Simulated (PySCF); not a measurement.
Spectrum to structure. Computed with TDDFT B3LYP/def2-SVPD, vertical, gas phase, core orbitals frozen in the response (PySCF). Geometries: GFN2-xTB, one conformer each.

```
state  E (eV)       f  main configurations (H = HOMO, L = LUMO)
   S1    4.35   0.012                                 H→L (97%)
   S2    4.75  0.0000                               H-1→L (96%)
   S3    5.58  0.0033                               H→L+1 (98%)
   S4    5.80   0.020     H→L+2 (54%), H-2→L (25%), H-3→L (19%)
   S5    5.94   0.027     H-2→L (70%), H→L+2 (16%), H-3→L (10%)
   S6    6.34  0.0000                               H→L+3 (95%)
   S7    6.48   0.416                  H-3→L (63%), H→L+2 (22%)
   S8    6.52  0.0029                               H→L+4 (93%)
```

Triplets computed (Tamm–Dancoff): 3.28, 4.30, 4.41 eV.

Orbital energies (eV): HOMO-3 -7.96, HOMO-2 -7.69, HOMO-1 -7.33, HOMO -6.30, LUMO -1.21, LUMO+1 0.18, LUMO+2 0.32.

Question: Which candidate is it?
A. `C#CCn1ccnc1`
B. `C#C[SiH2]CC(C#N)=C`
C. `C=C(C#N)C[SiH2]C(=O)O`
D. `C=C(C#N)C[SiH2]OC=O`
E. `O1C=CCC=C1C(N)=O`

Answer: E. Its S1, at 4.35 eV, is the lowest among the candidates; the nearest of the others has S1 at 5.00 eV. S1 is HOMO→LUMO (97%). Löwdin shares by element: HOMO carbon 43% or more, oxygen 22% or more (atoms not listed hold the other 35%); LUMO carbon 55% or more, oxygen 11% or more (atoms not listed hold the other 35%). At the same level the other candidates give, for their lowest levels:
- `C=C(C#N)C[SiH2]C(=O)O`: 5.00 eV (f 0.003); 5.52 eV (f 0.029); 5.58 eV (f 0.005); 6.01 eV (f 0.195); 6.39 eV (f 0.003); T1 3.62 eV; HOMO -7.65, LUMO -1.73 eV
- `C=C(C#N)C[SiH2]OC=O`: 5.81 eV (f 0.001); 5.86 eV (f 0.242); 6.08 eV (f 0.014); 6.32 eV (f 0.005); 6.53 eV (f 0.002); T1 3.61 eV; HOMO -7.87, LUMO -1.93 eV
- `C#CCn1ccnc1`: 5.62 eV (f 0.020); 6.05 eV (f 0.013); 6.13 eV (f 0.010); 6.15 eV (f 0.003); 6.45 eV (f 0.081); T1 4.47 eV; HOMO -6.52, LUMO -0.18 eV
- `C#C[SiH2]CC(=C)C#N`: 5.73 eV (f 0.115); 5.82 eV (f 0.012); 6.01 eV (f 0.106); 6.08 eV (f 0.012); 6.29 eV (f 0.014); T1 3.60 eV; HOMO -7.58, LUMO -1.67 eV

Shape of the structure used: `[NH2:1][C:2](=[O:3])[C:4]1=[CH:5][CH2:6][CH:7]=[CH:8][O:9]1`: N1–C2–C4–C5 180°, H–N1–C2–O3 180°, H–N1–C2–O3 0°.

Cost: 5 timed runs behind this (TDDFT B3LYP/def2-SVPD; inputs of 14 to 16 atoms) took 49 s to 1.9 min of wall time each (median 62 s), on one thread of various Arm Neoverse processors (where recorded). Some hosts were shared, so the times are rough.
